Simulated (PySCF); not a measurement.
## MP2, SCS-MP2 and SOS-MP2 from spin components

System: C₃H₃, charge -1, singlet, at a GFN2-xTB geometry. Level: MP2/6-31G run with PySCF. Sums are taken with unrounded values, so a last digit can differ.

Here is a job for PySCF.
```python
from pyscf import gto, scf, mp

mol = gto.M(
    atom='''
C     0.001792   -0.000830    0.348052
C     0.008117   -0.003758    1.576479
C    -0.005887    0.002725   -1.143303
H     0.039631    1.028479   -1.560260
H     0.855571   -0.549931   -1.568224
H    -0.919337   -0.467375   -1.558888
''',
    basis='6-31g',
    charge=-1,
    spin=0,
    verbose=4,
)

mf = scf.RHF(mol)
mf.kernel()

pt = mp.MP2(mf)
pt.kernel()
print('E(MP2) = %.10f' % pt.e_tot)
mf.analyze()
```

It gave an SCF energy of -115.171447 Eh, a same-spin correlation energy of -0.063571 Eh and an opposite-spin one of -0.205080 Eh.

**Question.** Work out the MP2, SCS-MP2 (6/5 and 1/3) and SOS-MP2 (1.3 and 0) correlation and total energies.

**Answer.** MP2: -0.205080 + (-0.063571) = -0.268651 Eh, total -115.440098 Eh, as the program printed. SCS-MP2: 1.2 × (-0.205080) + (-0.063571)/3 = -0.267286 Eh, total -115.438734 Eh. SOS-MP2: 1.3 × (-0.205080) = -0.266604 Eh, total -115.438051 Eh. Opposite spins carry 76 % of the MP2 correlation; same-spin pairs are already kept apart by exchange.
